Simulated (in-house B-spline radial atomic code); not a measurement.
RPA and G0W0 for Rf2+, [Rn] 5f14 7s2, as one setting changes: the highest l of the empty states. Start: PBE. A dash marks a level of low quasi-particle weight. Computed with a B-spline radial code for spherical atoms: all electrons, scalar-relativistic (spin-free one-electron X2C), finite nucleus, each spin shell either full or empty, empty states to the listed l with an (l + 1/2)⁻⁴ tail; G0W0 by contour deformation at full frequency.

Without the two-electron picture change, the correlation of inner shells comes somewhat too large for so heavy an element.

```tsv
highest l of the empty states	RPA summed (Eh)	RPA extrapolated (Eh)	G0W0 level (eV)
5	-8.3966	-10.095	7s -24.135
6	-9.0332	-10.127	7s -24.115
7	-9.3767	-10.079	7s -24.120
8	-9.576	-10.049	7s -24.115
9	?	?	?
10	?	?	?
11	-9.8145	-9.9719	7s -24.111
```

Question: What belongs in the row for 9?

Answer: RPA summed (Eh): -9.6943; RPA extrapolated (Eh): -10.014; G0W0 level (eV): 7s -24.113.

Question: What belongs in the row for 10?

Answer: RPA summed (Eh): -9.7676; RPA extrapolated (Eh): -9.9901; G0W0 level (eV): 7s -24.111.

Run times: 7 timed runs behind this took 6.7 to 13 s of wall time each (median 10 s), on one thread (processor not recorded).
